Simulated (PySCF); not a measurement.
Screening by computed properties: pick the candidate that meets the target.

All species are isolated and taken at one optimised geometry, non-relativistic unless stated; the electronic structure was computed with PySCF and density fitting.

The conformers computed, where there is a choice (atom-mapped SMILES and torsion angles):
- `[cH:1]1[cH:2][cH:3][c:4](-[c:5]2[cH:6][cH:7][cH:8][cH:9][n:10]2)[n:11][cH:12]1`: C3–C4–C5–C6 180°
- `[CH2:1]=[CH:2][N:3]([SiH3:4])[NH:5][C:6]([CH3:7])([CH3:8])[CH3:9]`: C1–C2–N3–Si4 -174°, C2–N3–N5–C6 104°, N3–N5–C6–C7 -165°
- `[CH3:1][O:2][C:3](=[O:4])[c:5]1[s:6][n:7][n:8][c:9]1[C:10]([F:11])([F:12])[F:13]`: C1–O2–C3–O4 0°, O2–C3–C5–S6 180°, N8–C9–C10–F11 120°
- `[CH:1]#[C:2][CH2:3][n:4]1[n:5][cH:6][c:7]2[cH:8][cH:9][cH:10][cH:11][c:12]12`: C2–C3–N4–N5 117°
- `[cH:1]1[cH:2][n:3][cH:4][c:5](-[c:6]2[cH:7][cH:8][n:9][cH:10][cH:11]2)[cH:12]1`: C4–C5–C6–C7 -139°
- `[CH3:1][C:2](=[S:3])[CH2:4][c:5]1[cH:6][cH:7][cH:8][cH:9][n:10]1`: C1–C2–C4–C5 -80°, C2–C4–C5–C6 -99°

**Question.** Wanted: dipole moment above 3 D (PBE0/pcSseg-1) and HOMO–LUMO gap below 5.3 eV (PBE0/pcSseg-1), at GFN2-xTB geometries. Which candidate meets both?
A. `C#CCn1ncc2ccccc21`
B. `COC(=O)C1=C(C(F)(F)F)N=NS1`
C. `CC(=S)Cc1ccccn1`
D. `C=CN([SiH3])NC(C)(C)C`
E. `c1cc(ccn1)-c1cccnc1`
F. `C1=CC=C(C2=CC=CC=N2)N=C1`

**Answer.** B. Computed values:
```csv
species,dipole moment,HOMO–LUMO gap
C1=CC=C(C2=CC=CC=N2)N=C1,0.00 D,5.37 eV
C#CCn1ncc2ccccc21,1.56 D,5.60 eV
C=CN([SiH3])NC(C)(C)C,1.79 D,6.21 eV
c1cc(ccn1)-c1cccnc1,2.35 D,5.84 eV
CC(=S)Cc1ccccn1,2.87 D,4.27 eV
COC(=O)C1=C(C(F)(F)F)N=NS1,3.32 D,5.17 eV
```

**Question.** Wanted: smallest rotational constant above 0.55 GHz (GFN2-xTB) and HOMO energy above -6 eV (PBE0/pcSseg-1), at GFN2-xTB geometries. Which candidate meets both?
A. `C(N(NC(C)(C)C)[SiH3])=C`
B. `COC(=O)C1=C(C(F)(F)F)N=NS1`
C. `C1=CC=C(C2=CC=CC=N2)N=C1`
D. `C#CCn1ncc2ccccc21`

**Answer.** A. Computed values:
| species | smallest rotational constant | HOMO energy |
| --- | --- | --- |
| COC(=O)C1=C(C(F)(F)F)N=NS1 | 0.434 GHz | -8.23 eV |
| C1=CC=C(C2=CC=CC=N2)N=C1 | 0.497 GHz | -6.92 eV |
| C#CCn1ncc2ccccc21 | 0.600 GHz | -6.47 eV |
| C(N(NC(C)(C)C)[SiH3])=C | 0.812 GHz | -5.75 eV |

Cost: 6 timed runs behind this (PBE0/pcSseg-1 NMR shielding; inputs of 16 to 25 atoms) needed 48 s to 2.9 min of wall time each (median 79 s), on one thread (processor not recorded).
